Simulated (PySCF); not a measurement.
PySCF input (M06-2X/def2-TZVPD):

```python
from pyscf import gto, scf, dft

mol = gto.M(
    atom='''
    P    -0.18321895   -0.51575749    0.25921760
    O     1.30228208   -0.16355425   -0.31807012
    O    -0.88910258    0.96060963   -0.02928492
    H     1.29508314    0.45268916   -1.06392980
    H    -1.85223500    0.90723024   -0.04549401
    ''',
    basis='def2-tzvpd',
    charge=0,
    spin=1,
    verbose=4,
)

mf = dft.UKS(mol, xc='m062x').density_fit(auxbasis='def2-universal-jkfit')
mf.grids.level = 4
mf.conv_tol = 1e-9
mf.max_cycle = 100
mf.max_memory = 1500
mf.kernel()
if not mf.converged:
    mf = mf.newton()
    mf.kernel(mf.make_rdm1())
for _ in range(2):
    mo, _, stable, _ = mf.stability(return_status=True)
    if stable:
        break
    mf.kernel(mf.make_rdm1(mo, mf.mo_occ))
mf.analyze()
```

Output:

```
PySCF version 2.14.0

[INPUT] verbose = 4
[INPUT] num. atoms = 5
[INPUT] num. electrons = 33
[INPUT] charge = 0
[INPUT] spin (= nelec alpha-beta = 2S) = 1
[INPUT] symmetry False subgroup None
[INPUT] Mole.unit = angstrom
[INPUT] Symbol           X                Y                Z      unit          X                Y                Z       unit  Magmom
[INPUT]  1 P     -0.183218950000  -0.515757490000   0.259217600000 AA   -0.346233636330  -0.974640402793   0.489850270667 Bohr   0.0
[INPUT]  2 O      1.302282080000  -0.163554250000  -0.318070120000 AA    2.460956468129  -0.309072739009  -0.601065415208 Bohr   0.0
[INPUT]  3 O     -0.889102580000   0.960609630000  -0.029284920000 AA   -1.680160372844   1.815289113320  -0.055340478380 Bohr   0.0
[INPUT]  4 H      1.295083140000   0.452689160000  -1.063929800000 AA    2.447352443142   0.855458531959  -2.010535937763 Bohr   0.0
[INPUT]  5 H     -1.852235000000   0.907230240000  -0.045494010000 AA   -3.500216868334   1.714416685523  -0.085971219208 Bohr   0.0

nuclear repulsion = 109.861225340564
number of shells = 53
number of NR pGTOs = 201
number of NR cGTOs = 141
basis = def2-tzvpd
ecp = {}

******** <class 'pyscf.df.df_jk.DFUKS'> ********
method = DFUKS
initial guess = minao
damping factor = 0
level_shift factor = 0
DIIS = <class 'pyscf.scf.diis.CDIIS'>
diis_start_cycle = 1
diis_space = 8
diis_damp = 0
SCF conv_tol = 1e-09
SCF conv_tol_grad = None
SCF max_cycles = 100
direct_scf = False
number electrons alpha = 17  beta = 16
XC library pyscf.dft.libxc version 7.1.2
    S. Lehtola, C. Steigemann, M. J. T. Oliveira, and M. A. L. Marques,  SoftwareX 7, 1–5 (2018)
XC functionals = m062x
    Y. Zhao and D. G. Truhlar,  Theor. Chem. Acc. 120, 215 (2008)
    Y. Zhao and D. G. Truhlar,  Theor. Chem. Acc. 120, 215 (2008)
radial grids:
    Treutler-Ahlrichs [JCP 102, 346 (1995); DOI:10.1063/1.469408] (M4) radial grids

becke partition: Becke, JCP 88, 2547 (1988); DOI:10.1063/1.454033
pruning grids: <function nwchem_prune>
grids dens level: 4
symmetrized grids: False
atomic radii adjust function: <function treutler_atomic_radii_adjust>
small_rho_cutoff = 0
Set gradient conv threshold to 3.16228e-05
tot grids = 117016
******** <class 'pyscf.df.df.DF'> ********
auxbasis = def2-universal-jkfit
init E= -493.246266125925
  alpha nocc = 17  HOMO = -0.143247053091081  LUMO = -0.0321871375871394
  beta  nocc = 16  HOMO = -0.364381465570233  LUMO = -0.143247053091081

WARN: HOMO -0.143247053091081 >= LUMO -0.143247053091081
[...]
  beta  nocc = 16  HOMO = -0.365499406942547  LUMO = -0.0355014474158913
  HOMO = -0.229316799946  LUMO = -0.0355014474159  gap/eV = 5.27398
Extra cycle  E= -493.01552587892  delta_E= -1.06e-10  |g|= 6.82e-06  |ddm|= 1.78e-05
converged SCF energy = -493.01552587892  <S^2> = 0.75454637  2S+1 = 2.0045412
uhf_internal: lowest eigs of H = [0.21813143 0.26786895 0.31149236]
<class 'pyscf.df.df_jk.DFUKS'> wavefunction is stable in the internal stability analysis
**** SCF Summaries ****
Total Energy =                        -493.015525878920414
Nuclear Repulsion Energy =             109.861225340564076
One-electron Energy =                 -898.852890841519184
Two-electron Energy =                  295.976139622034623
Two-electron Coulomb Energy =          337.116646018383960
DFT Exchange-Correlation Energy =      -41.140506396349338
HOMO-LUMO gap [eV] =                     5.273984374301829
**** MO energy ****
                             alpha | beta                alpha | beta
MO #1   energy= -78.0936461049482  | -78.0868791244051  occ= 1 | 1
MO #2   energy= -19.6608793605924  | -19.6585147885043  occ= 1 | 1
MO #3   energy= -19.6564022705964  | -19.6543131254565  occ= 1 | 1
MO #4   energy= -6.89966871953     | -6.89733010340466  occ= 1 | 1
MO #5   energy= -5.02032944660252  | -5.01262910225156  occ= 1 | 1
MO #6   energy= -5.01483576693038  | -5.01051542151748  occ= 1 | 1
MO #7   energy= -5.01234619698291  | -5.00117457234372  occ= 1 | 1
MO #8   energy= -1.18428001053823  | -1.17635971844236  occ= 1 | 1
MO #9   energy= -1.14360972328598  | -1.13681271791977  occ= 1 | 1
MO #10  energy= -0.721566624845593 | -0.703253585700359 occ= 1 | 1
MO #11  energy= -0.62761736778976  | -0.623582332407487 occ= 1 | 1
MO #12  energy= -0.542627895278602 | -0.527129589296732 occ= 1 | 1
MO #13  energy= -0.50527064854406  | -0.490249785431383 occ= 1 | 1
MO #14  energy= -0.459360616222072 | -0.446957127997349 occ= 1 | 1
MO #15  energy= -0.453323870425112 | -0.429200407763614 occ= 1 | 1
MO #16  energy= -0.389042183379992 | -0.365499406942547 occ= 1 | 1
MO #17  energy= -0.229316799946098 | -0.0355014474158913 occ= 1 | 0
MO #18  energy= 0.0042049881741079 | 0.00222731114616654 occ= 0 | 0
MO #19  energy= 0.0137273835781447 | 0.0132923905257768 occ= 0 | 0
MO #20  energy= 0.0550145688006228 | 0.0489765000886709 occ= 0 | 0
MO #21  energy= 0.0614581208027513 | 0.061369553466698  occ= 0 | 0
MO #22  energy= 0.0663390594828629 | 0.0620899631602437 occ= 0 | 0
MO #23  energy= 0.0811210899981996 | 0.0827742663187076 occ= 0 | 0
MO #24  energy= 0.0961799954124375 | 0.0842246816382509 occ= 0 | 0
MO #25  energy= 0.100642678556804  | 0.0945242609168621 occ= 0 | 0
MO #26  energy= 0.104327404952926  | 0.104195918283161  occ= 0 | 0
MO #27  energy= 0.144891407548371  | 0.140529269011815  occ= 0 | 0
MO #28  energy= 0.153725387702589  | 0.146888408263555  occ= 0 | 0
MO #29  energy= 0.198237341802767  | 0.184348209922977  occ= 0 | 0
MO #30  energy= 0.202522011197347  | 0.19673613978966   occ= 0 | 0
MO #31  energy= 0.212449183781859  | 0.200381707618176  occ= 0 | 0
MO #32  energy= 0.221466156838312  | 0.224992242172261  occ= 0 | 0
MO #33  energy= 0.233739017537969  | 0.226907564360489  occ= 0 | 0
MO #34  energy= 0.244143435057146  | 0.235933282240112  occ= 0 | 0
MO #35  energy= 0.261619407079626  | 0.253693391847523  occ= 0 | 0
MO #36  energy= 0.271421511404772  | 0.25637501088161   occ= 0 | 0
MO #37  energy= 0.277014231554356  | 0.26903953941688   occ= 0 | 0
MO #38  energy= 0.295838691544225  | 0.293217888525825  occ= 0 | 0
MO #39  energy= 0.306481665243572  | 0.299392539883278  occ= 0 | 0
MO #40  energy= 0.318495279184961  | 0.312395797556116  occ= 0 | 0
MO #41  energy= 0.334548248432692  | 0.333893750868034  occ= 0 | 0
MO #42  energy= 0.378858596615648  | 0.361314645730752  occ= 0 | 0
MO #43  energy= 0.39225513639138   | 0.387049329160568  occ= 0 | 0
MO #44  energy= 0.418389416283589  | 0.412111212710637  occ= 0 | 0
MO #45  energy= 0.422073849204617  | 0.416686801413001  occ= 0 | 0
MO #46  energy= 0.441698415379198  | 0.437928740040533  occ= 0 | 0
MO #47  energy= 0.45572542246807   | 0.453492506798845  occ= 0 | 0
MO #48  energy= 0.468727604963518  | 0.473361019891035  occ= 0 | 0
MO #49  energy= 0.489630211729431  | 0.48247375704916   occ= 0 | 0
MO #50  energy= 0.506790646410159  | 0.508643567853688  occ= 0 | 0
MO #51  energy= 0.525177769303268  | 0.527625776950077  occ= 0 | 0
MO #52  energy= 0.539584633069482  | 0.535373112892448  occ= 0 | 0
MO #53  energy= 0.586441466539674  | 0.581855569327266  occ= 0 | 0
MO #54  energy= 0.612176758529826  | 0.614353262220315  occ= 0 | 0
MO #55  energy= 0.633461445670436  | 0.629672596192481  occ= 0 | 0
MO #56  energy= 0.646242009391022  | 0.65319992673952   occ= 0 | 0
MO #57  energy= 0.659200743612107  | 0.660669543409923  occ= 0 | 0
MO #58  energy= 0.710712750581682  | 0.707075203603005  occ= 0 | 0
MO #59  energy= 0.740880906453296  | 0.740119436453455  occ= 0 | 0
MO #60  energy= 0.745724916199176  | 0.743770579788567  occ= 0 | 0
MO #61  energy= 0.760201479086573  | 0.761847355748021  occ= 0 | 0
MO #62  energy= 0.797689993241862  | 0.795283960984814  occ= 0 | 0
MO #63  energy= 0.80769322548564   | 0.804202551643935  occ= 0 | 0
MO #64  energy= 0.831995046520332  | 0.833367860769917  occ= 0 | 0
MO #65  energy= 0.855217906676388  | 0.853561038288139  occ= 0 | 0
MO #66  energy= 0.917957302496667  | 0.916260361576761  occ= 0 | 0
MO #67  energy= 0.964739043095213  | 0.962115917489312  occ= 0 | 0
MO #68  energy= 0.983939639590314  | 0.985084269405722  occ= 0 | 0
MO #69  energy= 1.08263612797808   | 1.07962607817926   occ= 0 | 0
MO #70  energy= 1.12758270136947   | 1.12735325923661   occ= 0 | 0
MO #71  energy= 1.31425979845103   | 1.33824897169994   occ= 0 | 0
MO #72  energy= 1.33570400493372   | 1.35092916921148   occ= 0 | 0
MO #73  energy= 1.33932610627852   | 1.35819814020956   occ= 0 | 0
MO #74  energy= 1.36159132728549   | 1.36784022391526   occ= 0 | 0
MO #75  energy= 1.39245246223488   | 1.42069286483182   occ= 0 | 0
MO #76  energy= 1.41048543407567   | 1.43101661222115   occ= 0 | 0
MO #77  energy= 1.45543480297793   | 1.46989395145984   occ= 0 | 0
MO #78  energy= 1.49881338266977   | 1.52813378060494   occ= 0 | 0
MO #79  energy= 1.55620968603263   | 1.5650703435561    occ= 0 | 0
MO #80  energy= 1.5643976126747    | 1.57776976543059   occ= 0 | 0
MO #81  energy= 1.62577980249526   | 1.64032132344685   occ= 0 | 0
MO #82  energy= 1.64393058699192   | 1.65118700892472   occ= 0 | 0
MO #83  energy= 1.66478377588537   | 1.69893172163049   occ= 0 | 0
MO #84  energy= 1.70077731474949   | 1.71052699149872   occ= 0 | 0
MO #85  energy= 1.70214842011945   | 1.71766011097272   occ= 0 | 0
MO #86  energy= 1.77843871308295   | 1.78519980806522   occ= 0 | 0
MO #87  energy= 1.83800449461581   | 1.8457326080723    occ= 0 | 0
MO #88  energy= 1.90205129576992   | 1.91014700813415   occ= 0 | 0
MO #89  energy= 1.95442337351221   | 1.9636847481565    occ= 0 | 0
MO #90  energy= 2.00159392451894   | 2.02104720078922   occ= 0 | 0
MO #91  energy= 2.07453721509822   | 2.09102979234144   occ= 0 | 0
MO #92  energy= 2.11494124889263   | 2.12833224552402   occ= 0 | 0
MO #93  energy= 2.15032501001485   | 2.15952636428289   occ= 0 | 0
MO #94  energy= 2.20273552934709   | 2.20305255777123   occ= 0 | 0
MO #95  energy= 2.21926219693931   | 2.22781537648835   occ= 0 | 0
MO #96  energy= 2.25813512301024   | 2.26289879479311   occ= 0 | 0
MO #97  energy= 2.40204601844886   | 2.41690131774892   occ= 0 | 0
MO #98  energy= 2.46817875698223   | 2.47074772435837   occ= 0 | 0
MO #99  energy= 2.48917355066091   | 2.49153004678759   occ= 0 | 0
MO #100 energy= 2.59976413420355   | 2.60198364844622   occ= 0 | 0
MO #101 energy= 2.67063130826911   | 2.67319916232259   occ= 0 | 0
MO #102 energy= 2.82464018398675   | 2.82564958137538   occ= 0 | 0
MO #103 energy= 2.8748784203762    | 2.88384280304163   occ= 0 | 0
MO #104 energy= 2.89875446571466   | 2.90495996265373   occ= 0 | 0
[...]
```

It need not be the lowest isomer of its formula.
